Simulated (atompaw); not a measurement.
## Ra: from the effect back to the setting (PAW (atompaw))

Base potential:

* Element: radium (Ra)
* Generator: atompaw 4.2.0.5
* Type: PAW
* Functional: PBE
* Relativity: scalar-relativistic
* Frozen core: [Xe] 4f14 5d10
* Valence charge: 10
* Reference configuration: 6s2 6p6 6d0 7s1 7p1
* Partial waves: 6s (bound): rc 2.80 bohr; 7s (bound): rc 2.55 bohr; 6p (bound): rc 3.00 bohr; 7p (bound): rc 3.00 bohr; 6d (bound, empty): rc 3.00 bohr; 6d channel at 1.85 Ry: rc 3.00 bohr
* Local potential: troulliermartins scheme with l = 3 at 0 Ry, radius 2.90 bohr
* Core correction: smooth core density matched at 3.00 bohr
* Augmentation charge: sinc compensation charge, radius 2.20 bohr; PAW radius 3.00 bohr; waves and projectors: custom polynom2 7 10 vanderbiltortho

Cutoffs, loose and tight: the cutoffs (Ry, on a coarse ladder) from which the occupation-weighted sum of valence levels, in a spherical-Bessel basis at the reference potential, stays within 10 and 1 mRy of its value at 400 Ry. They see the waves, projectors and local potential, not the compensation charge or the core.

Only the scale of all radii (base = 1) is moved (1 further runs of the sweep failed or gave no value and are left out):

```
scale of all radii (base = 1)  cutoff, loose  cutoff, tight  bound ghosts
                         0.85          25 Ry          60 Ry             s
                         0.95          21 Ry          45 Ry             s
                            1          18 Ry          45 Ry             s
                         1.18          12 Ry          30 Ry             s
                          1.3          10 Ry          25 Ry             s
```

One more run gave cutoff, loose: 15 Ry; cutoff, tight: 30 Ry; bound ghosts: s. Which value of the scale of all radii (base = 1) was used?

1.13. The loose cutoff moves one way along this sweep, from 25 Ry at 0.85 to 10 Ry at 1.3, which places the run between 1 and 1.18.

Run times: 7 timed runs behind this took 8.7 to 8.9 s of wall time each (median 8.8 s), on one thread (processor not recorded).
